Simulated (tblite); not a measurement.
Compound: C8H12P (charge +1).
SMILES with atom numbers: `[CH:1]#[C:2][P@@H+:3]([CH3:4])[C:5]1=[CH:6][CH2:7][CH2:8][CH2:9]1` (hydrogens: H10 on C1; H11 on P3; H12, H13, H14 on C4; H15 on C6; H16, H17 on C7; H18, H19 on C8; H20, H21 on C9)

Geometry (GFN2-xTB, Å), atoms numbered from 1 in this order:
```
atom  x, y, z in Å
C1     2.7473    2.1235    1.2116
C2     2.2529    1.2405    0.5611
P3     1.5167   -0.0483   -0.3571
C4     2.3428   -1.6059    0.0237
C5    -0.2417   -0.0713   -0.0933
C6    -0.9685   -1.1016    0.3487
C7    -2.4080   -0.7434    0.4476
C8    -2.5136    0.6109   -0.2785
C9    -1.0777    1.1605   -0.3404
H10    3.1916    2.8973    1.7732
H11    1.7721    0.2792   -1.6760
H12    1.9480   -2.3997   -0.6112
H13    3.4145   -1.5001   -0.1504
H14    2.1767   -1.8586    1.0723
H15   -0.6025   -2.0765    0.6241
H16   -2.6873   -0.6651    1.5022
H17   -3.0473   -1.5080    0.0063
H18   -2.8921    0.4562   -1.2882
H19   -3.1864    1.2946    0.2319
H20   -0.8932    1.8989    0.4444
H21   -0.8532    1.6335   -1.2976
```

Level: GFN2-xTB in tblite, geometry and Hessian alike; calculated harmonic values, unscaled, isolated species. Against measured fundamentals such values can be off by several per cent, at times by over 20. Modes of hydrogen on phosphorus can be 10 to 20 % off. One conformer, not necessarily the lowest.

Harmonic wavenumbers (cm⁻¹): 39.1, 70.0, 100.5, 133.1, 144.7, 169.6, 207.1, 259.2, 313.1, 335.5, 393.2, 460.6, 636.0, 683.8, 692.1, 693.3, 742.7, 779.5, 797.8, 823.3, 833.9, 842.4, 889.0, 905.3, 929.4, 967.1, 1004.7, 1033.6, 1084.7, 1099.7, 1107.5, 1171.7, 1184.4, 1206.6, 1272.4, 1284.9, 1310.1, 1317.2, 1385.3, 1389.7, 1436.0, 1459.6, 1484.4, 1626.3, 2196.9, 2372.8, 2952.5, 2954.5, 2986.6, 2987.5, 2992.2, 2996.9, 3003.1, 3014.9, 3045.6, 3111.0, 3339.3.

A = 2358, B = 897.1, C = 722.7 MHz; mass 139.068 u (most abundant isotopes); point group C1, symmetry number 1.

Q: Zero-point energy?

A: ½Σν̃ = 37327 cm⁻¹ = 446.53 kJ/mol.

Q: What is S at 298.15 K and 1 bar for an ideal gas of classical rigid rotors and harmonic oscillators?

A: Translation 170.40, rotation 124.40, vibration 137.42: S = 432.2 J/(mol K).

Q: And Cp and H(298.15 K) − H(0)?

A: Cp = 174.97 J/(mol K), of which vibrations give 141.71 (their classical limit is 57 R = 473.9); H(298.15 K) − H(0) = 31.28 kJ/mol without the zero-point energy, 21.36 from vibrations.

Q: What must be added to the electronic energy to get the Gibbs energy at 298.15 K and 1 bar?

A: ZPE + [H(298.15 K) − H(0)] − T·S = 446.53 + 31.28 − 128.87 = 348.94 kJ/mol.

Q: How do the functions run with temperature in this model?

A: 
| T (K) | S (J/(mol K)) | Cp (J/(mol K)) | H − H(0) (kJ/mol) | G − H(0) (kJ/mol) | ln q(vib) |
| --- | --- | --- | --- | --- | --- |
| 100 | 300.5 | 85.5 | 5.82 | -24.23 | 2.05 |
| 200 | 372.6 | 127.6 | 16.46 | -58.06 | 5.05 |
| 300 | 433.3 | 175.9 | 31.60 | -98.39 | 7.96 |
| 500 | 544.6 | 262.6 | 75.92 | -196.38 | 13.72 |
| 800 | 687.5 | 344.5 | 168.12 | -381.92 | 22.01 |
| 1000 | 768.5 | 380.1 | 240.77 | -527.69 | 27.17 |

q(vib) and H(0) count from the zero-point level.

Hindered rotation and anharmonicity are outside this model. Other conformers, if any are populated, would add a mixing term that is left out. The structure is chiral; the term R ln 2 for an equal mix with its mirror image is left out.

Run time: the GFN2-xTB harmonic vibrations run behind this (21 atoms in its input) needed 0.94 s of wall time on one thread of Arm Neoverse V1. The host was shared with other jobs, which can slow a run.
